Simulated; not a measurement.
Gas-phase electronic energies from the program, PBE0-D4/def2-TZVP geometries. CCSD(T)/CBS is the MP2 limit (def2-TZVPP, def2-QZVPP) plus CCSD(T) − MP2 in def2-TZVPP, frozen cores. DFT in def2-TZVPP. B3LYP here is the variant with VWN-RPA as its local correlation; programs differ in this. Each species was taken in one conformer, which may not be the lowest.

Consider the ligand exchange at a B–N bond: `BN[SiH2]NC` + `NC(=O)S` → `BNC(=O)S` + `CN[SiH2]N`.

`BN[SiH2]NC`:

Cartesian coordinates in Å:
```
B -0.447 -1.417 -1.956
N -1.042 -0.536 -1.049
Si -0.766 -0.460 0.677
N 0.053 0.932 1.223
C 1.413 1.279 0.876
H 0.328 -2.235 -1.547
H -0.715 -1.345 -3.122
H -1.682 0.146 -1.436
H 0.029 -1.677 0.962
H -2.077 -0.436 1.375
H -0.474 1.677 1.648
H 1.948 0.382 0.552
H 1.478 2.008 0.060
H 1.954 1.682 1.738
```

`NC(=O)S`:

Cartesian coordinates in Å:
```
N -0.501 0.379 0.657
C 0.557 -0.345 0.213
O 1.363 -0.876 0.928
S 0.755 -0.472 -1.565
H -1.271 0.607 0.056
H -0.670 0.348 1.649
H -0.233 0.359 -1.937
```

`BNC(=O)S`:

Z-matrix (Å, degrees):
```
B
N 1 1.411
H 1 1.193 2 116.8
H 1 1.187 2 119.5 3 -180.0
C 2 1.392 1 125.6 3 180.0
H 2 1.010 1 119.8 3 0.1
S 5 1.790 2 111.3 1 -179.6
O 5 1.194 2 125.0 1 0.4
H 7 1.340 5 93.2 2 -179.9
```

`CN[SiH2]N`:

```xyz
12

C     1.716   -0.439   -0.773
N     0.743    0.207    0.076
Si   -0.871   -0.308    0.305
N    -1.810    1.053    0.746
H     2.357    0.295   -1.272
H     1.199   -1.001   -1.554
H     2.365   -1.144   -0.238
H     1.146    0.808    0.779
H    -1.134   -1.280    1.409
H    -1.207   -0.990   -0.981
H    -2.595    0.950    1.366
H    -1.908    1.849    0.138
```

```csv
species,B3LYP-D4 energy (Eh)
`BN[SiH2]NC`,-467.57652
`NC(=O)S`,-568.20852
`BNC(=O)S`,-593.69751
`CN[SiH2]N`,-442.08116
```

Q: Work out ΔE.

A: ΔE = (-593.69751) + (-442.08116) − (-467.57652) − (-568.20852) = 0.00637 Eh = +4.0 kcal/mol. CCSD(T)/CBS gives +3.4 kcal/mol.

Largest T1 diagnostic among the species: 0.016.

Wall times of runs on species here (7 to 14 atoms): PBE0-D4/def2-TZVPP single point (4 runs), 2 to 3.5 s each; B3LYP-D4/def2-TZVPP single point (4 runs), 2.7 to 5.5 s each; MP2/def2-QZVPP single point (4 runs), 11 to 32 s each; PBE0-D4/def2-TZVP relaxation (4 runs), 18 to 66 s each; CCSD(T)/def2-TZVPP single point (4 runs), 36 s to 4.5 min each; PBE0-D4/def2-TZVP vibrational analysis (3 runs), 62 s to 1.7 min each. They ran on 2 to 4 threads of various AMD EPYC, Arm Neoverse and Intel Xeon processors. The hosts were shared, and the program was a development build.
